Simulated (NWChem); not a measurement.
```tsv
	SMILES	formula	geometry optimised at
A	[F][PbH]	PbHF, singlet	PBE0/def2-SVP
B	[F][Y]([F])[F]	YF3	PBE0/def2-SVP
C	[GeH][F]	GeHF, singlet	PBE0/def2-SVP
D	[F][La]([F])[F]	LaF3	PBE0/def2-SVP
```

Problem. Rank by static isotropic polarisability, lowest first, as NWChem gives it at CAM-B3LYP/def2-SVPD; def2 core potentials past Kr.

Solution. B (29.9 bohr³), C (32.9 bohr³), D (35.0 bohr³), A (43.3 bohr³)
